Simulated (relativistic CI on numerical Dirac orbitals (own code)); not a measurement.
# Th⁶⁰⁺: sensitivity of the levels to the model

Base calculation: Dirac-Coulomb-Breit CI, separate exchange-only KLI orbitals for each configuration, a model potential for QED, unscaled Slater integrals.

Configurations in the expansion (outside the closed core [Ar]): 3d¹⁰4s², 3d¹⁰4s4p, 3d¹⁰4p², 3d¹⁰4s4d, 3d¹⁰4s4f, 3d¹⁰4d², 3d¹⁰4p4d, 3d¹⁰4f², 3d¹⁰4p4f, 3d¹⁰4d4f, 3d¹⁰4s5s, 3d¹⁰4s5p, 3d¹⁰4s5d, 3d¹⁰4s5f, 3d¹⁰4s5g, 3d¹⁰4s6s, 3d¹⁰4s6p, 3d¹⁰4s6d, 3d¹⁰4s6f, 3d⁹4s²4p, 3d¹⁰4s7s, 3d⁹4s²4d, 3d⁹4s²4f, 3d⁹4s²5s, 3d⁹4s²5p, 3d⁹4s²5d. Double excitations out of closed p, d and f shells are left out; levels of such configurations are missing from the list, as are those of other unlisted configurations, and high levels can miss mixing partners. These lack a partner that the ground configuration has and come out too high: 3d⁹4s²4p, 3d⁹4s²4d, 3d⁹4s²4f, 3d⁹4s²5s, 3d⁹4s²5p.

The lowest level and the first level of each name with at least 55 % of one term (blank where a level has no safe partner in the second run):

```
        Level  Base (eV)  Shift (eV)
  3d¹⁰4s² ¹S0      0.000       0.000
3d¹⁰4s4p ³P°0    125.079      +0.066
3d¹⁰4s4p ³P°1    135.567      +0.068
  3d¹⁰4p² ³P0    285.209      +0.121
3d¹⁰4s4p ³P°2    409.349      +0.064
3d¹⁰4s4p ¹P°1    432.042      +0.069
  3d¹⁰4p² ³P1    560.302      +0.122
  3d¹⁰4p² ¹D2    562.003      +0.118
 3d¹⁰4s4d ³D1    625.948      +0.023
 3d¹⁰4s4d ³D2    632.441      +0.026
 3d¹⁰4s4d ³D3    684.235      +0.021
 3d¹⁰4s4d ¹D2    695.575      +0.024
3d¹⁰4p4d ³F°2    757.466      +0.088
  3d¹⁰4p² ³P2    848.459      +0.122
```

At this charge energies of transitions that change n are usually good to better than 1 %, and those within a shell (Δn = 0) to a few per cent.

Task: One thing was changed in a second run, which moved the levels as shown. Which?
A. Breit term removed
B. configuration mixing switched off
C. QED terms removed
D. only the first 3 configurations
E. one mean potential for all configurations

Result: E. One mean potential for all configurations. One potential for all configurations removes the relaxation of the orbitals, which moves whole configurations and changes the integrals a little.

LS names give the leading component of a level, which can be under half, so a name can repeat, a term be missing and a line seem to break the LS rules.

Timing: of two timed runs behind this, the shorter took 1 s of wall time and the longer 1.5 s, on one thread of Intel Xeon 6975P-C (Granite Rapids). The hosts were shared with other jobs, which can slow a run.
